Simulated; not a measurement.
A set of 12 reactions (group exchange), with CCSD(T)/CBS values in kJ/mol:

```csv
reaction,ΔE
`B[SiH](B)F` + `[CH3][AlH2]` → `[BH2][AlH][CH3]` + `B[SiH2]F`,11.6
`[SiH3][SiH]1O[CH2][AlH]1` + `CO[SiH2]C` → `CO[SiH2]C[SiH3]` + `[CH2]1O[SiH2][AlH]1`,-0.2
`[CH3][GeH2][C]1=CC1` + SiH₄ → `[SiH3]C1=CC1` + `[CH3][GeH3]`,-14.0
`NC(=O)[SiH3]` + `NC(N)N` → `NC(N)(N)[SiH3]` + `NC=O`,15.1
`[CH3][AlH][SiH2]CF` + `[SnH4]` → `FC[SiH2][SnH3]` + `[CH3][AlH2]`,-1.4
`CBC#CCC` + `COC(C)=O` → `CBOC(C)=O` + `CC#CCC`,-114.4
`OCO[SiH2]O` + `[CH3][SnH3]` → `O[SiH2][CH2][SnH3]` + `OCO`,97.3
`[OH][GeH2][NH]CF` + `C=C[SiH](C)O` → `C[SiH](O)[GeH2][OH]` + `C=CNCF`,65.9
`N=C(S)[SiH2]O` + `CO[SiH2]SC` → `CO[SiH2]S[SiH2]O` + `CC(=N)S`,-109.2
`[NH2][Mo](=[O])(=[O])[Cl]` + CH₄ → `[CH3][Mo]([NH2])(=[O])=[O]` + HCl,139.6
`C[SiH2]BN` + `C=C(F)F` → `C[SiH2]C=C(F)F` + `BN`,-31.9
`NBPS` + `CCC` → `CCCBN` + `PS`,14.2
```

Calculated with an electronic-structure code (gas phase, PBE0-D4/def2-TZVP geometries, no zero-point term in ΔE). CCSD(T)/CBS adds triple-zeta CCSD(T) − MP2 to the extrapolated MP2 energy (def2 sets, frozen cores). This one scheme is used for every species. DFT in def2-TZVPP. B3LYP here is the variant with VWN-RPA as its local correlation; programs differ in this. def2 core potentials past Kr. For Ge, Mo, Sn outer-core shells are correlated without core-valence functions, which leaves a few kJ/mol of doubt a bond. Scalar relativity is left out up to krypton. Each species was taken in one conformer, which may not be the lowest. Close contacts that the SMILES don't draw, and that count in the energies: F···Al 2.06 Å in `[CH3][AlH][SiH2]CF`.

Problem. Give the mean, mean absolute and largest difference (level minus CCSD(T)/CBS, kJ/mol) for: PBE-D4, r2SCAN-D4, B3LYP-D4, ωB97X-V, ωB97M-V, PBE, r2SCAN, PBE0, B3LYP, HF/def2-TZVPP, SCS-MP2/def2-TZVPP, CCSD/def2-TZVPP, HF/CBS(def2), MP2/CBS(def2). (Best estimate.)

Solution. Computed: 
```tsv
level	mean	mean absolute	largest
PBE-D4	1.7	8.6	-28.2
r2SCAN-D4	2.2	5.9	-14.5
B3LYP-D4	1.2	4.2	-14.3
ωB97X-V	0.5	2.3	-8.1
ωB97M-V	-0.6	2.6	5.9
PBE	2.2	8.7	-29.3
r2SCAN	2.4	5.9	-14.7
PBE0	0.5	5.6	-22.8
B3LYP	2.0	5.8	-16.0
HF/def2-TZVPP	0.3	6.6	19.2
SCS-MP2/def2-TZVPP	1.5	4.3	14.3
CCSD/def2-TZVPP	0.2	2.8	-7.1
HF/CBS(def2)	0.1	7.2	19.8
MP2/CBS(def2)	-0.2	5.1	21.8
```

The largest T1 diagnostic in the set is 0.025, for `[CH3][Mo]([NH2])(=[O])=[O]` (customary mark 0.02).

CCSD(T)/CBS is a level of theory with its own doubt, and the functionals carry their triple-zeta basis error, so these figures describe this set and don't rank the functionals.

Wall times of runs on species here (2 to 15 atoms): PBE-D4/def2-TZVPP single point (47 runs), 0.25 to 17 s each on 2 to 4 threads, plus one NVIDIA H100 GPU for 5 of the runs; r2SCAN-D4/def2-TZVPP single point (47 runs), 0.55 to 28 s each on 2 to 4 threads, plus one NVIDIA H100 GPU for 5 of the runs; wB97M-V/def2-TZVPP single point (47 runs), 0.8 to 60 s each on 2 to 4 threads, plus one NVIDIA H100 GPU for 5 of the runs; PBE0-D4/def2-TZVP vibrational analysis (32 runs), 1.5 s to 7 min each on 2 to 4 threads, plus one NVIDIA H100 GPU for one of the runs. They ran on various AMD EPYC, Arm Neoverse and Intel Xeon processors (where recorded). Some hosts and some GPUs were shared, and the program was a development build.
